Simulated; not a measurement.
`COB(N)S` and `NB(S)O[SiH3]` differ in one element.

PBE0-D4/def2-TZVP geometries, multiplicity 1. Each molecule was computed in one conformer, which needn't be the lowest.

| property | `COB(N)S` |
| --- | --- |
| HOMO–LUMO gap (PBE/def2-TZVPP) / eV | 5.55 |
| LUMO energy (ωB97M-V/def2-TZVPP) / eV | 2.15 |
| HOMO–LUMO gap (ωB97M-V/def2-TZVPP) / eV | 11.45 |
| HOMO–LUMO gap (B3LYP/def2-TZVPP) / eV | 7.15 |
| LUMO energy (PBE/def2-TZVPP) / eV | -0.23 |
| HOMO energy (PBE/def2-TZVPP) / eV | -5.78 |

**Question.** What does the change do to each property? (Best estimate.)

**Answer.** The program gave:
```
                               property  `NB(S)O[SiH3]`  shift
    HOMO–LUMO gap (PBE/def2-TZVPP) / eV            5.10  -0.45
  LUMO energy (ωB97M-V/def2-TZVPP) / eV            1.64  -0.51
HOMO–LUMO gap (ωB97M-V/def2-TZVPP) / eV           11.08  -0.37
  HOMO–LUMO gap (B3LYP/def2-TZVPP) / eV            6.73  -0.42
      LUMO energy (PBE/def2-TZVPP) / eV           -0.86  -0.63
      HOMO energy (PBE/def2-TZVPP) / eV           -5.95  -0.17
```

With PBE0 the HOMO falls by 0.15 eV and the LUMO falls by 0.63 eV, so the gap narrows by about 0.48 eV. PBE moves the HOMO by -0.17 eV and ωB97M-V by -0.14 eV.

B3LYP here is the variant with VWN-RPA as its local correlation; programs differ in this.

Positive LUMOs are unbound, so they and the gaps depend on the basis.

Wall times of runs on species here (11 atoms): PBE0-D4/def2-TZVPP single point (2 runs), 2.9 to 4.8 s each on 2 to 4 threads; PBE0-D4/def2-TZVP vibrational analysis (2 runs), 53 s to 2.3 min each on 2 to 4 threads, plus one NVIDIA H100 GPU for one of the runs. They ran on AMD EPYC 7R13 or Arm Neoverse V1. The hosts and some GPUs were shared, and the program was a development build.
